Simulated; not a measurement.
Question: Ra I, 88 electrons, occupied as [Rn] 7s1 7p1 (not the ground configuration). Calculated with a radial shooting solver on a logarithmic mesh with Libxc functionals: scalar-relativistic Kohn-Sham, HCTH/407, spin-polarised, spherical densities, finite nucleus; open shells are filled with parallel spins first (spin-orbit coupling, left out, can overturn this in heavy ions); Fermi nuclear charge, rms radius 5.7211 fm. Some entries of the table are withheld. Estimate them.

orbital  occ.  eigenvalue (Ry)  <r^2> (bohr^2)  <1/r> (bohr^-1)
1s up       1        -7650.899       0.0002965            113.4
1s down     1        -7650.898       0.0002965            113.4
2s up       1        -1407.412        0.004454            26.71
2s down     1        -1407.411        0.004454            26.71
2p up       3        -1187.096        0.003895            22.83
2p down     3        -1187.096        0.003895            22.83
3s up       1        -349.4814         0.02853            9.882
3s down     1        -349.4810         0.02853            9.882
3p up       3        -287.5331         0.03011            8.776
3p down     3        -287.5326         0.03011            8.776
3d up       5        -229.9158         0.02498            8.186
3d down     5        -229.9154         0.02498            8.186
4s up       1        -85.92948          0.1333            4.296
4s down     1        -85.92885          0.1333            4.296
4p up       3        -65.63011          0.1541            3.819
4p down     3        -65.62941          0.1541            3.819
4d up       5        -43.90106          0.1695            3.449
4d down     5        -43.90026          0.1695            3.449
4f up       7        -20.38485          0.1762            3.094
4f down     7        -20.38400          0.1762            3.094
5s up       1        -18.01332          0.5968            1.895
5s down     1        -18.01181          0.5968            1.895
5p up       3        -11.93399          0.7619            1.638
5p down     3        -11.93225          0.7618            1.638
5d up       5         -5.26931           1.120            1.328
5d down     5         -5.26619           1.120            1.328
6s up       1              (1)           3.103           0.7831
6s down     1              (2)           3.103           0.7830
6p up       3              (3)           4.844           0.6191
6p down     3              (4)           4.898           0.6176
7s up       1         -0.31109             (5)           0.2657
7p up       1         -0.13389           44.68           0.1944

Answer: 
(1) 6s up eigenvalue (Ry): -2.69525
(2) 6s down eigenvalue (Ry): -2.68905
(3) 6p up eigenvalue (Ry): -1.33021
(4) 6p down eigenvalue (Ry): -1.32530
(5) 7s up <r^2> (bohr^2): 24.33

Run time: the calculation behind this took 0.55 s (wall time) on one thread (processor not recorded).
